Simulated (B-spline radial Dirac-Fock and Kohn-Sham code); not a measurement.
Method: Dirac-Fock densities. Computed with a radial finite-basis atomic code.

**Question.** This computed X-ray form factor belongs to an atom or ion in its tabulated ground configuration. Which?

| sin θ/λ (Å⁻¹) | f₀ |
| --- | --- |
| 0.1 | 16.991 |
| 0.25 | 16.944 |
| 0.6 | 16.679 |
| 1.2 | 15.777 |
| 2 | 13.953 |
| 3.5 | 10.182 |
| 4 | 9.143 |
| 5 | 7.555 |
| 6 | 6.506 |

**Answer.** Bh⁹⁰⁺, with 17 electrons in [Ne] 3s2 3p5. f₀ tends to the number of electrons as s goes to zero, which the first rows give only roughly, and the rate of fall reflects the nuclear charge, 107.

**Question.** This computed X-ray form factor belongs to an atom or ion in its tabulated ground configuration. Which?

```tsv
sin θ/λ (Å⁻¹)	f₀
0.05	88.542
0.5	61.554
0.9	42.755
1.1	36.963
1.6	26.627
1.8	23.441
2.5	16.113
3	13.602
3.5	11.923
```

**Answer.** Md¹²⁺, with 89 electrons in [Xe] 4f14 5d10 5f7 6s2 6p2. f₀ tends to the number of electrons as s goes to zero, which the first rows give only roughly, and the rate of fall reflects the nuclear charge, 101.
